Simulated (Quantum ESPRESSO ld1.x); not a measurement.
Results of a calculation; reference values are marked as such.
Task: The aim is neutral einsteinium in [Rn] 5f11 7s2. This ld1.x (Quantum ESPRESSO 7.5) run was made with `OMP_NUM_THREADS=1 ld1.x < ld1.in > ld1.out`. Can the result be used? Name any fault.

```
 &input
    zed=99.0,
    iswitch=1,
    rel=1,
    lsd=1,
    dft='PZ',
    config='[Rn] 5f11 7s2 8s1',
    prefix='ld1',
    max_out_wfc=37,
    file_charge='ld1.rho',
 /
```

Output (excerpt):

```
     Program LD1 v.7.5 starts

 %%%%%%%%%%%%%%%%%%%%%%%%%%%%%%%%%%%%%%%%%%%%%%%%%%%%%%%%%%%%%%%%%%%%%%%%%%%%%%
     Error in routine el_config (18):
     wrong main quantum number
 %%%%%%%%%%%%%%%%%%%%%%%%%%%%%%%%%%%%%%%%%%%%%%%%%%%%%%%%%%%%%%%%%%%%%%%%%%%%%%

     stopping ...
```

Result: No (refused). The line at issue: config='[Rn] 5f11 7s2 8s1'. The program stops in el_config with "wrong main quantum number": the config string takes n from 1 to 7 alone. The sound input gives -33814.692 hartree.
